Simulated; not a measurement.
The numbers below are computed, except where a source is named.
No V, 98 electrons, occupied as [Rn] 5f12. Code: a radial shooting solver on a logarithmic mesh with Libxc functionals. Model: scalar-relativistic Kohn-Sham, PBE, spin-polarised, spherical densities, finite nucleus; open shells are filled with parallel spins first (spin-orbit coupling, left out, can overturn this in heavy ions); Fermi nuclear charge, rms radius 5.9 fm (estimated from 0.836 A^(1/3) + 0.57 fm).

Unscreened Slater integrals over Kohn-Sham orbitals (cm^-1). They are taken over the spin-up orbitals.

integral,value
"F0(5f,5f)",205100
"F2(5f,5f)",102700
"F4(5f,5f)",67452
"F6(5f,5f)",49688
"F0(5f,6p)",155450
"F2(5f,6p)",66374
"G2(5f,6p)",39413
"G4(5f,6p)",29818
"F0(5f,6s)",180860
"G3(5f,6s)",53554
"F0(6p,6p)",135300
"F2(6p,6p)",74394
"F0(6p,6s)",148090
"G1(6p,6s)",90340
"F0(6s,6s)",167590

Derived for the open shells (J is the average intra-shell exchange parameter used in DFT+U). 5f: F4/F2 = 0.657, F6/F2 = 0.484, J = (286 F2 + 195 F4 + 250 F6)/6435 = 8539 cm^-1.

Time and hardware: the run behind this took 0.48 s of wall time on one thread (processor not recorded).
